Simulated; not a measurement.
The gradient vanishes at this geometry of H5O2Si2 (charge -1).

```xyz
9

O      0.4595     0.1219    -1.1041
Si    -0.6606    -0.1381     0.0299
O     -2.1305    -0.4248    -0.7699
Si     2.1810     0.4698    -0.6782
H     -0.3847    -1.3450     0.8929
H     -0.8803     1.0380     0.9497
H     -2.8602    -0.5914    -0.1529
H      1.9102     1.5297     0.4423
H      2.3657    -0.6601     0.3902
```
Charge -1, spin multiplicity 1.

Is this stationary point a minimum or a saddle point for PBE/def2-TZVPD, restricted? Give the evidence from the Hessian.

Saddle of order 2, 142i, 55i cm⁻¹. Modes (cm⁻¹): 142i, 55i, 100, 125, 255, 561, 658, 689, 743, 756, 761, 810, 896, 916, 947, 986, 1787, 1789, 2061, 2081, 3749. The lowest imaginary mode moves mainly H7. Stepping along it and relaxing lowers the energy by 9.99 kJ/mol: the bonds are kept (that point against this one: another conformation, H–O–Si–O torsions 37° against 180°), and the point group is then C1 (minimum). Another start of this set ends 77.2 kJ/mol lower than the final point ([O-][SiH2]O[SiH3]; Cs).
